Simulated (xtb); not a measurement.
Input for xtb:
```
$ xtb mol.xyz --gfn 2 --chrg -1 --opt vtight --json

# file mol.xyz
5

N      0.80335875    -0.55901416    -0.01123934
C     -0.35409689    -0.00945333     0.05544942
O     -0.75278482     1.22321448     0.00621696
H      1.51314713     0.18636663    -0.24952401
H     -1.14270851    -0.77459453     0.15691916
```

What is the computed total energy at the end of the optimisation (GFN2-xTB (xtb))?

-10.327857 Ha

Give the HOMO-LUMO gap at the level GFN2-xTB.

5.26 eV
